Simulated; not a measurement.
C20H16MnN4⁺, that is [Mn(bpy)2]2+ with one electron more. The state is a quintet with charge 1. Geometry r2SCAN-D4/def2-SVP, that of the charge +2 sextet; atoms count from 1.

```xyz
41

Mn    0.000   -0.001   -0.002
N    -1.633    1.218    0.524
C    -2.457    1.025    1.571
C    -3.521    1.878    1.852
C    -3.733    2.972    1.010
C    -2.880    3.175   -0.077
C    -1.829    2.280   -0.304
C    -0.873    2.415   -1.430
C    -0.932    3.451   -2.369
C     0.010    3.501   -3.398
C     0.996    2.514   -3.472
C     1.000    1.510   -2.508
N     0.093    1.460   -1.514
H    -2.254    0.154    2.204
H    -4.166    1.684    2.712
H    -4.558    3.665    1.195
H    -3.041    4.027   -0.738
H    -1.704    4.219   -2.305
H    -0.027    4.306   -4.136
H     1.751    2.518   -4.262
H     1.754    0.717   -2.527
N    -0.038   -2.088   -0.272
C    -0.888   -2.766   -1.065
C    -0.849   -4.152   -1.190
C     0.112   -4.856   -0.461
C     0.995   -4.155    0.362
C     0.903   -2.761    0.443
C     1.797   -1.934    1.290
C     2.815   -2.470    2.086
C     3.610   -1.616    2.852
C     3.375   -0.240    2.810
C     2.347    0.230    1.998
N     1.578   -0.591    1.258
H    -1.625   -2.173   -1.618
H    -1.558   -4.662   -1.846
H     0.176   -5.945   -0.532
H     1.748   -4.700    0.933
H     2.994   -3.545    2.115
H     4.408   -2.025    3.478
H     3.975    0.462    3.395
H     2.127    1.301    1.935
```

Single mean-field runs in def2-TZVP are fitted with def2-universal-jkfit. The charge 1 quintet is spin-contaminated (final ⟨S²⟩ up to 6.88, 6.00 for a pure state).

Question: Estimate the Mulliken populations of the heavy atoms from the PBE0/def2-TZVP orbitals of the program.

Answer: 
| atom | charge (e) | spin (α − β) | d electrons |
| --- | --- | --- | --- |
| Mn1 | 0.50 | 4.89 | 5.34 |
| N2 | -0.24 | -0.10 | – |
| C3 | -0.06 | 0.02 | – |
| C4 | -0.12 | -0.04 | – |
| C5 | -0.10 | -0.05 | – |
| C6 | -0.18 | 0.01 | – |
| C7 | 0.23 | -0.06 | – |
| C8 | 0.23 | -0.06 | – |
| C9 | -0.18 | 0.01 | – |
| C10 | -0.10 | -0.05 | – |
| C11 | -0.12 | -0.04 | – |
| C12 | -0.06 | 0.02 | – |
| N13 | -0.24 | -0.10 | – |
| N22 | -0.24 | -0.10 | – |
| C23 | -0.06 | 0.02 | – |
| C24 | -0.12 | -0.04 | – |
| C25 | -0.10 | -0.05 | – |
| C26 | -0.18 | 0.01 | – |
| C27 | 0.23 | -0.06 | – |
| C28 | 0.23 | -0.06 | – |
| C29 | -0.18 | 0.01 | – |
| C30 | -0.10 | -0.05 | – |
| C31 | -0.12 | -0.04 | – |
| C32 | -0.06 | 0.02 | – |
| N33 | -0.24 | -0.10 | – |
Mulliken values depend strongly on the basis.

Question: Where does the spin sit?

Answer: Summed by element: Mn 4.89, N -0.42, C -0.51, H 0.04, of 4 unpaired in all. Largest on single atoms: Mn1 4.89, N22 -0.10, N13 -0.10.

Question: And the Mayer bond orders between heavy atoms (over 0.3)?

Answer: Mn1–N2 0.55 (2.10 Å); Mn1–N13 0.55 (2.10 Å); Mn1–N22 0.55 (2.10 Å); Mn1–N33 0.55 (2.10 Å); N2–C3 1.41 (1.35 Å); N2–C7 1.09 (1.36 Å); C3–C4 1.50 (1.39 Å); C4–C5 1.37 (1.40 Å); C5–C6 1.49 (1.40 Å); C6–C7 1.40 (1.40 Å); C7–C8 1.10 (1.48 Å); C8–C9 1.40 (1.40 Å); C8–N13 1.09 (1.36 Å); C9–C10 1.49 (1.40 Å); C10–C11 1.37 (1.40 Å); C11–C12 1.50 (1.39 Å); C12–N13 1.41 (1.35 Å); N22–C23 1.41 (1.35 Å); N22–C27 1.09 (1.36 Å); C23–C24 1.50 (1.39 Å); C24–C25 1.37 (1.40 Å); C25–C26 1.49 (1.40 Å); C26–C27 1.40 (1.40 Å); C27–C28 1.10 (1.48 Å); C28–C29 1.40 (1.40 Å); C28–N33 1.09 (1.36 Å); C29–C30 1.49 (1.40 Å); C30–C31 1.37 (1.40 Å); C31–C32 1.50 (1.39 Å); C32–N33 1.40 (1.35 Å).
